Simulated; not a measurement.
Basis-set extrapolation for `OC(O)(O)O[SiH3]` (PBE0-D4/def2-TZVP geometry, frozen core, the Gaussian-basis code of the program). Multiplicity 1, RHF reference.

```json
{"": "HF", "def2-TZVPP": "-629.967279", "def2-QZVPP": "-629.992100"}
{"": "MP2 correlation", "def2-TZVPP": "-1.238722", "def2-QZVPP": "-1.337265"}
{"": "CCSD(T) correlation", "def2-TZVPP": "-1.313806", "def2-QZVPP": "not run"}
```

Energies in hartree. Use E(X) = E(∞) + A·exp(−7.88·√X) for Hartree–Fock and E(X) = E(∞) + B·X^(−2.97) for correlation, with X = 3 and 4, and add CCSD(T) minus MP2 of the smaller set to the MP2 limit.

Question: What is the CCSD(T) energy at the basis-set limit?

Answer: HF limit: -629.992100 + (-0.024821) × 0.13774 = -629.99552. MP2 limit: -1.337265 + (-0.098543) × 0.74074 = -1.41026. Higher-order term: -1.313806 − (-1.238722) = -0.07508. Total: -631.48086 hartree, 5.44 eV below CCSD(T)/def2-TZVPP.

Wall-clock times of runs on this molecule (12 atoms): PBE0-D4/def2-TZVPP single point, 3 s; CCSD(T)/def2-TZVPP single point, 5.5 min. They ran on 4 threads of Arm Neoverse V2. The hosts were shared with other jobs. The program was a development build.
